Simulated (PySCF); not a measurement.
An equivalent PySCF input for Po²⁺ (polonium, charge +2), [Xe] 4f14 5d10 6s2 6p2, high-spin 3P determinant, with the spin-free X2C one-electron Hamiltonian (Gaussian nucleus):

```python
from pyscf import gto, scf, dft, mp, cc
import basis_set_exchange as bse
mol = gto.M(atom="Po 0 0 0", charge=2, spin=2, symmetry="D2h",
            basis=gto.basis.parse(bse.get_basis("aug-cc-pwCVTZ-DK3", elements=["Po"], fmt="nwchem", augment_diffuse=1)),
            nucmod="G")
mf = dft.UKS(mol, xc="TPSSH").sfx2c1e()
mf.irrep_nelec = {'Ag': (12, 12), 'B1g': (3, 3), 'B2g': (3, 3), 'B3g': (3, 3), 'Au': (1, 1), 'B1u': (7, 6), 'B2u': (7, 6), 'B3u': (6, 6)}
mf.kernel()
```

It reaches the same state as the run whose output follows, with an energy that differs only through the grid. The run itself started from symmetry-adapted Hartree-Fock orbitals and held the occupation by maximum overlap, on a logarithmic radial grid, so the iterations belong to that start.

```
SCF conv_tol = 1e-09
number electrons alpha = 42  beta = 40
XC functionals = TPSSH
    V. N. Staroverov, G. E. Scuseria, J. Tao, and J. P. Perdew.,  J. Chem. Phys. 119, 12129 (2003)
cycle= 1 E= -22193.7928576298  delta_E= -0.0168  |g|= 0.202  |ddm|= 1.05
cycle= 2 E= -22193.7934402932  delta_E= -0.000583  |g|= 0.146  |ddm|= 0.366
cycle= 3 E= -22193.7946195849  delta_E= -0.00118  |g|= 0.0147  |ddm|= 0.127
cycle= 4 E= -22193.794646854  delta_E= -2.73e-05  |g|= 0.000356  |ddm|= 0.0145
cycle= 5 E= -22193.7946468887  delta_E= -3.47e-08  |g|= 5.64e-05  |ddm|= 0.00112
cycle= 6 E= -22193.7946468895  delta_E= -8.11e-10  |g|= 4.67e-06  |ddm|= 0.000132
converged SCF energy = -22193.7946468895  <S^2> = 2.001765  2S+1 = 3.0011764
```

Spin-orbit coupling is strong in this species (close to jj coupling), so the high-spin LS determinant is a model state, not a physical level.
